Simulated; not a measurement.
Reactions of C₂H₅FSeSi (`C=C(F)[SiH2][SeH]`).

Calculated with an electronic-structure code (gas phase, PBE0-D4/def2-TZVP geometries, no zero-point term in ΔE). CCSD(T)/CBS adds triple-zeta CCSD(T) − MP2 to the extrapolated MP2 energy (def2 sets, frozen cores). This one scheme is used for every species. DFT in def2-TZVPP. Elements past krypton have def2 core potentials. For Br, Ga, In, Se, Sn, Te outer-core shells are correlated without core-valence functions, which leaves a few kJ/mol of doubt a bond. Scalar relativity is left out up to krypton. Each species was taken in one conformer, which may not be the lowest. Close contacts that the SMILES don't draw, and that count in the energies: Se···Al 2.70 Å in `[AlH2][CH2][SiH2][SeH]`; Al···F 2.08 Å in `C=C(F)[SiH2][O][AlH2]`.

| reaction | B2PLYP (kcal/mol) |
| --- | --- |
| `C=C(F)[SiH2][SeH]` + `BN` → `NB[SiH2][SeH]` + `C=CF` | 2.8 |
| `C=C(F)[SiH2][SeH]` + `C[SiH2]O` → `C=C(F)O[SiH2]C` + `[SiH3][SeH]` | 7.6 |
| `C=C(F)[SiH2][SeH]` + `[CH3][SnH2][CH2][AlH2]` → `[AlH2][CH2][SiH2][SeH]` + `C=[C](F)[SnH2][CH3]` | -7.0 |
| `C=C(F)[SiH2][SeH]` + `O[SiH](O)Br` → `[SeH][SiH2]Br` + `C=C(F)[SiH](O)O` | 2.5 |
| `C=C(F)[SiH2][SeH]` + CH₃SH → `C=C(F)SC` + `[SiH3][SeH]` | 6.1 |
| `C=C(F)[SiH2][SeH]` + `[OH][GaH2]` → `[OH][GaH][SeH]` + `C=C(F)[SiH3]` | -11.8 |
| `C=C(F)[SiH2][SeH]` + `[OH][In]([F])[F]` → `[F][In]([F])[SeH]` + `C=C(F)[SiH2]O` | -30.5 |
| `C=C(F)[SiH2][SeH]` + `SC[TeH]` → `[SeH][SiH2][TeH]` + `C=C(F)CS` | -19.6 |
| `C=C(F)[SiH2][SeH]` + `C[CH2][AlH2]` → `C[CH2][AlH][SeH]` + `C=C(F)[SiH3]` | -17.8 |
| `C=C(F)[SiH2][SeH]` + `O[Si](O)(O)[O][AlH2]` → `O[Si](O)(O)[SeH]` + `C=C(F)[SiH2][O][AlH2]` | 2.4 |

Give the CCSD(T)/CBS values in the same order. (An estimate is asked.)

The calculation gave: 2.4, 9.6, -8.2, 2.5, 6.8, -11.1, -29.2, -19.5, -17.8, 1.4 kcal/mol.

Largest T1 diagnostic: 0.018, for `[OH][In]([F])[F]`.

Wall-clock times of runs on species here (5 to 13 atoms): PBE0-D4/def2-TZVPP single point (29 runs), 0.35 to 7 s each on 2 to 4 threads, plus one NVIDIA H100 GPU for one of the runs; PBE0-D4/def2-TZVP vibrational analysis (22 runs), 7.5 s to 6 min each on 2 to 4 threads. They ran on various AMD EPYC, Arm Neoverse and Intel Xeon processors (where recorded). Some hosts and some GPUs were shared, so the times are rough. The program was a development build.
